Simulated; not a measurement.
Problem. The mean radii <r> (bohr) of the occupied orbitals of an atom or ion are listed with their occupations. Method: Dirac Kohn-Sham, PBE, spin-unpolarised, spherical densities, finite nucleus; Fermi nuclear charge, rms radius of each element as measured or else 0.836 A^(1/3) + 0.57 fm; computed with a radial shooting solver on a logarithmic mesh with Libxc functionals.

| orbital | occ. | <r> |
|---|---|---|
| 1s1/2 | 2 | 0.01388 |
| 2s1/2 | 2 | 0.05750 |
| 2p1/2 | 2 | 0.04661 |
| 2p3/2 | 4 | 0.05670 |
| 3s1/2 | 2 | 0.1497 |
| 3p1/2 | 2 | 0.1406 |
| 3p3/2 | 4 | 0.1588 |
| 3d3/2 | 4 | 0.1370 |
| 3d5/2 | 6 | 0.1424 |
| 4s1/2 | 2 | 0.3258 |
| 4p1/2 | 2 | 0.3242 |
| 4p3/2 | 4 | 0.3605 |
| 4d3/2 | 4 | 0.3579 |
| 4d5/2 | 6 | 0.3688 |
| 4f5/2 | 6 | 0.3596 |
| 4f7/2 | 8 | 0.3651 |
| 5s1/2 | 2 | 0.6827 |
| 5p1/2 | 2 | 0.7112 |
| 5p3/2 | 4 | 0.7898 |
| 5d3/2 | 4 | 0.8884 |
| 5d5/2 | 6 | 0.9163 |
| 6s1/2 | 2 | 1.493 |
| 6p1/2 | 2 | 1.657 |
| 6p3/2 | 4 | 1.868 |
| 5f5/2 | 0.428571 | 1.431 |
| 5f7/2 | 0.571429 | 1.466 |
| 6d3/2 | 0.4 | 2.697 |
| 6d5/2 | 0.6 | 2.822 |
| 7p1/2 | 1 | 4.588 |
| 7p3/2 | 2 | 5.187 |

Name the element and its charge. Open shells, if any, are shared by 2j + 1.

Solution. Z = 91, protactinium, charge 0: Pa in [Rn] 5f1 6d1 7p3. The 1s radius gives Z: for a bare nucleus <r> = (2 gamma + 1)/(2Z) with gamma = sqrt(1 - (Z/c)^2), 0.01371 bohr for Z = 91, and screening makes it slightly larger (0.01388 here). The occupations add up to 91, and the charge is Z minus that.

The calculation behind this took 0.2 s of wall time on one thread (processor not recorded).
